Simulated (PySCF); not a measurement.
# Which basis set comes closest?

Molecule: `O=[N+]([O-])c1cccs1`, C4H3NO2S.

Geometry:
```csv
atom,x (Å),y (Å),z (Å)
O1,2.549,1.335,-0.083
N2,2.066,0.223,-0.156
O3,2.676,-0.808,-0.328
C4,0.639,0.131,-0.027
C5,-0.113,-1.015,-0.080
C6,-1.489,-0.724,0.085
C7,-1.722,0.621,0.257
S8,-0.289,1.557,0.221
H9,0.329,-1.999,-0.232
H10,-2.280,-1.475,0.079
H11,-2.683,1.114,0.405
```

Geometry PBE0-D3(BJ)/def2-SVP throughout; GIAO in PySCF, gas phase, one conformer, non-relativistic; equivalent atoms averaged; functional PBE0.

Reference values (estimated from measurements, as parent shift plus tabulated substituent increments; solution, not stated per compound (mostly CDCl3 or CCl4); Pretsch, Buehlmann, Badertscher, Structure Determination of Organic Compounds, 4th ed. (2009)): δ(H9) = 7.78 ppm, δ(H10) = 6.93 ppm, δ(H11) = 7.50 ppm. Computed shifts are taken against TMS, calculated as an isolated molecule at each level.

**Question.** How do the basis sets STO-3G, 6-31G, 6-31G*, pcSseg-1, 6-311+G(2d,p) perform against the reference? Times are CPU seconds on 1 thread of an Arm Neoverse V1, shared host.

**Answer.** 
```csv
basis set,functions,H9,H10,H11,mean abs. error H,core-s
STO-3G,47,7.12,6.51,6.85,0.58,4.1
6-31G,82,8.13,7.19,7.47,0.21,8
6-31G*,122,7.73,6.88,7.09,0.17,12
pcSseg-1,158,7.97,7.09,7.31,0.18,14
"6-311+G(2d,p)",242,8.06,7.07,7.53,0.15,31
```

For 1H the closest is 6-311+G(2d,p) (0.15 ppm, with 6-31G*, pcSseg-1 practically level) and the furthest STO-3G (0.58 ppm). Where a smaller basis beats a larger one, errors probably cancel. One molecule is a small sample, and vibrational and solvent effects are absent from the calculation.

A small basis that lands close on one nucleus may do so by chance; judge by the trend and by all nuclei.
